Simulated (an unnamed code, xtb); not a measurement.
# C3H7BS: 3 structures ranked

3 gas-phase structures of C3H7BS, from a drawn sample of its isomers (lower ones may exist). Each was relaxed with GFN2-xTB:

A. `BC1(S)CC1`, a singlet
B. `B[C@@H]1C[C@H]1S`, a singlet
C. `B[C@@H]1C[C@@H]1S`, a singlet

Task: Estimate their order in r2SCAN-D4/def2-SVP energy at these geometries, lowest first.

Result: Calculated order at r2SCAN-D4/def2-SVP: A (0.000), C (0.024), B (0.033) eV. Less than 1 kcal/mol parts A and C; C and B, so the order within those pairs means little.

Energies above the lowest of each column, in eV; the last columns are at PBE-D3(BJ)/def2-SVP geometries:

```
structure  GFN2-xTB  HF/STO-3G  r2SCAN-D4/def2-SVP  PBE-D3(BJ)/def2-SVP  CCSD(T)/def2-SVP + ΔMP2/def2-TZVPP
        A     0.016      0.117               0.000                0.000                               0.000
        C     0.066      0.049               0.024                0.020                               0.061
        B     0.000      0.000               0.033                0.028                               0.079
```

CCSD(T)/def2-SVP + ΔMP2/def2-TZVPP puts A lowest; GFN2-xTB picks B, HF/STO-3G picks B. Flexible structures stand in one conformer each, not always the lowest. ΔMP2 is the change of the MP2 energy from the smaller to the larger basis.

Programs: unnamed code, xtb 6.7.1.

Wall-clock times with 12 atoms in the input: unnamed code (18 runs), 0.74 s to 3.2 min each. They ran on 2 threads of Intel Xeon at 2.5 GHz (Skylake/Cascade Lake). The hosts were shared with other jobs. The unnamed code was a development build.
